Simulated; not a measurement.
Values are calculated unless marked as measured or tabulated.
All-electron atom: the protactinium ion Pa40+ in [Kr] 4d10 4f5 (the NIST ground configuration).

Level of theory: Dirac Kohn-Sham, relativistic LDA (MacDonald-Vosko exchange, VWN5 correlation), spin-unpolarised, spherical densities, finite nucleus; open shells fill j = l - 1/2 first; Fermi nuclear charge, rms radius 5.6995 fm (a radial shooting solver on a logarithmic mesh with Libxc functionals).

Energy parts (Ry):
| part | energy |
|---|---|
| total | -52550.2945 |
| kinetic | 63954.2578 |
| electron-nucleus | -129076.4403 |
| Hartree | 13220.0917 |
| exchange-correlation | -648.2037 |

Orbitals (lengths in bohr, moments of r in powers of bohr; <r^-3> diverges for s and p1/2):
1s1/2: occ. 2; eigenvalue (Ry) -8331.850; <r^2> 0.0002730; <1/r> 119.4; <r> 0.01395
2s1/2: occ. 2; eigenvalue (Ry) -1646.880; <r^2> 0.004024; <1/r> 30.14; <r> 0.05777
2p1/2: occ. 2; eigenvalue (Ry) -1593.859; <r^2> 0.002776; <1/r> 30.10; <r> 0.04683
2p3/2: occ. 4; eigenvalue (Ry) -1331.480; <r^2> 0.003939; <r^-3> 33610; <1/r> 22.43; <r> 0.05686
3s1/2: occ. 2; eigenvalue (Ry) -500.8407; <r^2> 0.02578; <1/r> 11.04; <r> 0.1497
3p1/2: occ. 2; eigenvalue (Ry) -476.5426; <r^2> 0.02314; <1/r> 10.95; <r> 0.1406
3p3/2: occ. 4; eigenvalue (Ry) -415.6152; <r^2> 0.02908; <r^-3> 8398; <1/r> 8.931; <r> 0.1582
3d3/2: occ. 4; eigenvalue (Ry) -376.6415; <r^2> 0.02180; <r^-3> 1495; <1/r> 8.829; <r> 0.1364
3d5/2: occ. 6; eigenvalue (Ry) -364.1009; <r^2> 0.02337; <r^-3> 1160; <1/r> 8.415; <r> 0.1417
4s1/2: occ. 2; eigenvalue (Ry) -203.9539; <r^2> 0.1110; <1/r> 4.973; <r> 0.3136
4p1/2: occ. 2; eigenvalue (Ry) -192.9913; <r^2> 0.1093; <1/r> 4.883; <r> 0.3100
4p3/2: occ. 4; eigenvalue (Ry) -175.1324; <r^2> 0.1309; <r^-3> 2525; <1/r> 4.192; <r> 0.3399
4d3/2: occ. 4; eigenvalue (Ry) -157.6419; <r^2> 0.1250; <r^-3> 436.7; <1/r> 4.056; <r> 0.3301
4d5/2: occ. 6; eigenvalue (Ry) -154.1057; <r^2> 0.1311; <r^-3> 333.1; <1/r> 3.914; <r> 0.3385
4f5/2: occ. 5; eigenvalue (Ry) -132.1193; <r^2> 0.1113; <r^-3> 88.10; <1/r> 3.716; <r> 0.3123
4f7/2: occ. 0; eigenvalue (Ry) -131.0894; <r^2> 0.1138; <r^-3> 83.11; <1/r> 3.664; <r> 0.3160
5s1/2: occ. 0; eigenvalue (Ry) -108.4400; <r^2> 0.3575; <1/r> 2.657; <r> 0.5658
5p1/2: occ. 0; eigenvalue (Ry) -103.3817; <r^2> 0.3654; <1/r> 2.599; <r> 0.5709
5p3/2: occ. 0; eigenvalue (Ry) -96.55018; <r^2> 0.4182; <r^-3> 994.1; <1/r> 2.333; <r> 0.6110

The highest occupied level is 4f5/2 at -1797.6 eV. For comparison, the ionisation energy in NIST's Atomic Spectra Database is 1830 eV (theoretical). In exact Kohn-Sham theory the highest level is minus the ionisation energy, but local and semilocal functionals leave it too shallow, through self-interaction and a potential that decays too fast; potentials with the right tail come closer. The electron density at the nucleus is 5.614e+06 e/bohr^3. The density falls to 0.001 e/bohr^3 at r = 0.99 bohr. Summed over all electrons, <r^2> = 3.279 bohr^2, which gives a Langevin (diamagnetic) susceptibility term of -2.6 x 10^-6 cm^3/mol.

Beside tabulated values, note that spin-unpolarised runs miss the spin-polarisation part of the exchange energy of open shells.

Cost: the run behind this took 0.11 s of wall time on one thread (processor not recorded).
